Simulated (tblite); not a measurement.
Parent: `[CH2:1]=[C:2]1[Si@@H:3]([OH:4])[C@@H:5]([SiH3:6])[CH2:7][S@:8]1=[O:9]` with C2–Si3–O4–H 68°, C1–C2–Si3–O4 58°, C2–Si3–C5–Si6 -87°, Si3–C5–C7–S8 -58°, C5–C7–S8–O9 -48°, C4H10O2SSi2.

Computed geometry: GFN2-xTB, gas phase. One conformer each, not checked by frequencies here.

| coordinate of the parent | value |
| --- | --- |
| C1=C2 | 1.319 Å |
| C2–Si3 | 1.899 Å |
| Si3–O4 | 1.619 Å |
| Si3–C5 | 1.892 Å |
| C5–Si6 | 1.933 Å |
| C5–C7 | 1.514 Å |
| C7–S8 | 1.827 Å |
| S8=O9 | 1.489 Å |
| C2–S8 | 1.812 Å |
| C1–C2–Si3 | 131.5° |
| C1–C2–S8 | 119.2° |
| Si3–C2–S8 | 109.2° |
| C2–Si3–O4 | 114.3° |
| C2–Si3–C5 | 94.4° |
| O4–Si3–C5 | 117.7° |
| Si3–C5–Si6 | 111.6° |
| Si3–C5–C7 | 105.0° |
| Si6–C5–C7 | 110.0° |
| C5–C7–S8 | 104.7° |
| C7–S8–O9 | 101.1° |
| C2–S8–C7 | 92.7° |
| C2–S8–O9 | 103.3° |

Problem. How does the shared frame change in `[CH2:1]=[C:2]1[Si@@H:3]([OH:4])[C:5]([SiH3:6])=[CH:7][S@:8]1=[O:9]` with C2–Si3–O4–H 55°, C1–C2–Si3–O4 25°, C2–Si3–C5–Si6 -162°, C5–C7–S8–O9 -134°, C1–C2–S8–C7 -144°, C4H8O2SSi2? Atoms pair as C1 = C1, C2 = C2, Si3 = Si3, O4 = O4, C5 = C5, Si6 = Si6, C7 = C7, S8 = S8, O9 = O9 (parent first).

Solution. 
```json
{"parent": "C1=C2", "relative": "C1=C2", "value in the relative": "1.318 Å", "change": "-0.001"}
{"parent": "C2–Si3", "relative": "C2–Si3", "value in the relative": "1.883 Å", "change": "-0.016"}
{"parent": "Si3–O4", "relative": "Si3–O4", "value in the relative": "1.623 Å", "change": "+0.004"}
{"parent": "Si3–C5", "relative": "Si3–C5", "value in the relative": "1.890 Å", "change": "-0.002"}
{"parent": "C5–Si6", "relative": "C5–Si6", "value in the relative": "1.888 Å", "change": "-0.045"}
{"parent": "C5–C7", "relative": "C5=C7", "value in the relative": "1.328 Å", "change": "-0.186"}
{"parent": "C7–S8", "relative": "C7–S8", "value in the relative": "1.821 Å", "change": "-0.006"}
{"parent": "S8=O9", "relative": "S8=O9", "value in the relative": "1.469 Å", "change": "-0.020"}
{"parent": "C2–S8", "relative": "C2–S8", "value in the relative": "1.826 Å", "change": "+0.014"}
{"parent": "C1–C2–Si3", "relative": "C1–C2–Si3", "value in the relative": "132.2°", "change": "+0.7"}
{"parent": "C1–C2–S8", "relative": "C1–C2–S8", "value in the relative": "118.7°", "change": "-0.5"}
{"parent": "Si3–C2–S8", "relative": "Si3–C2–S8", "value in the relative": "109.0°", "change": "-0.2"}
{"parent": "C2–Si3–O4", "relative": "C2–Si3–O4", "value in the relative": "115.9°", "change": "+1.6"}
{"parent": "C2–Si3–C5", "relative": "C2–Si3–C5", "value in the relative": "93.1°", "change": "-1.3"}
{"parent": "O4–Si3–C5", "relative": "O4–Si3–C5", "value in the relative": "115.2°", "change": "-2.5"}
{"parent": "Si3–C5–Si6", "relative": "Si3–C5–Si6", "value in the relative": "124.4°", "change": "+12.8"}
{"parent": "Si3–C5–C7", "relative": "Si3–C5–C7", "value in the relative": "112.9°", "change": "+7.9"}
{"parent": "Si6–C5–C7", "relative": "Si6–C5–C7", "value in the relative": "122.6°", "change": "+12.6"}
{"parent": "C5–C7–S8", "relative": "C5–C7–S8", "value in the relative": "121.3°", "change": "+16.6"}
{"parent": "C7–S8–O9", "relative": "C7–S8–O9", "value in the relative": "107.3°", "change": "+6.2"}
{"parent": "C2–S8–C7", "relative": "C2–S8–C7", "value in the relative": "92.1°", "change": "-0.6"}
{"parent": "C2–S8–O9", "relative": "C2–S8–O9", "value in the relative": "107.8°", "change": "+4.5"}
```

Of the parent's bonds, C5–C7 changes most (-0.186 Å). Point group C1 → C1.

Problem. How does the shared frame change in `[CH2:1]=[C:2]1[Si@@H:3]([OH:4])[C@H:5]([CH3:6])[CH2:7][S@:8]1=[O:9]` with C2–Si3–O4–H 49°, C1–C2–Si3–O4 99°, C2–Si3–C5–C6 121°, Si3–C5–C7–S8 -33°, C5–C7–S8–O9 -48°, C5H10O2SSi? Atoms pair as C1 = C1, C2 = C2, Si3 = Si3, O4 = O4, C5 = C5, C7 = C7, S8 = S8, O9 = O9 (parent first).

Solution. 
```tsv
parent	relative	value in the relative	change
C1=C2	C1=C2	1.317 Å	-0.002
C2–Si3	C2–Si3	1.893 Å	-0.006
Si3–O4	Si3–O4	1.619 Å	0.000
Si3–C5	Si3–C5	1.922 Å	+0.030
C5–C7	C5–C7	1.525 Å	+0.011
C7–S8	C7–S8	1.850 Å	+0.023
S8=O9	S8=O9	1.477 Å	-0.012
C2–S8	C2–S8	1.816 Å	+0.004
C1–C2–Si3	C1–C2–Si3	135.0°	+3.5
C1–C2–S8	C1–C2–S8	121.7°	+2.5
Si3–C2–S8	Si3–C2–S8	103.2°	-6.0
C2–Si3–O4	C2–Si3–O4	111.1°	-3.2
C2–Si3–C5	C2–Si3–C5	95.3°	+0.9
O4–Si3–C5	O4–Si3–C5	112.9°	-4.8
Si3–C5–C7	Si3–C5–C7	107.4°	+2.4
C5–C7–S8	C5–C7–S8	109.6°	+4.9
C7–S8–O9	C7–S8–O9	105.3°	+4.2
C2–S8–C7	C2–S8–C7	89.8°	-2.9
C2–S8–O9	C2–S8–O9	102.5°	-0.8
```

Of the parent's bonds, Si3–C5 changes most (+0.030 Å). Bonds of the relative outside the shared frame: C5–C6 1.526 Å. Point group C1 → C1.

Problem. How does the shared frame change in `[CH2:1]=[C:2]1[Si@@H:3]([OH:4])[CH2:5][CH2:6][S@:7]1=[O:8]` with C2–Si3–O4–H 49°, C1–C2–Si3–O4 100°, C2–Si3–C5–C6 -3°, Si3–C5–C6–S7 -33°, C5–C6–S7–O8 -48°, C4H8O2SSi? Atoms pair as C1 = C1, C2 = C2, Si3 = Si3, O4 = O4, C5 = C5, C7 = C6, S8 = S7, O9 = O8 (parent first).

Solution. 
```tsv
parent	relative	value in the relative	change
C1=C2	C1=C2	1.317 Å	-0.002
C2–Si3	C2–Si3	1.894 Å	-0.005
Si3–O4	Si3–O4	1.618 Å	-0.001
Si3–C5	Si3–C5	1.915 Å	+0.023
C5–C7	C5–C6	1.521 Å	+0.007
C7–S8	C6–S7	1.854 Å	+0.027
S8=O9	S7=O8	1.477 Å	-0.012
C2–S8	C2–S7	1.815 Å	+0.003
C1–C2–Si3	C1–C2–Si3	135.0°	+3.5
C1–C2–S8	C1–C2–S7	121.5°	+2.3
Si3–C2–S8	Si3–C2–S7	103.5°	-5.7
C2–Si3–O4	C2–Si3–O4	110.8°	-3.5
C2–Si3–C5	C2–Si3–C5	94.9°	+0.5
O4–Si3–C5	O4–Si3–C5	112.7°	-5.0
Si3–C5–C7	Si3–C5–C6	108.2°	+3.2
C5–C7–S8	C5–C6–S7	109.2°	+4.5
C7–S8–O9	C6–S7–O8	105.3°	+4.2
C2–S8–C7	C2–S7–C6	89.8°	-2.9
C2–S8–O9	C2–S7–O8	102.6°	-0.7
```

Of the parent's bonds, C7–S8 changes most (+0.027 Å). Point group C1 → C1.

Cost: 4 timed runs behind this (GFN2-xTB geometry optimisation; inputs of 16 to 19 atoms) took 1.1 to 2.9 s of wall time each, on one thread of Arm Neoverse V1 or Intel Xeon at 2.7 GHz. The hosts were shared with other jobs, which can slow a run.
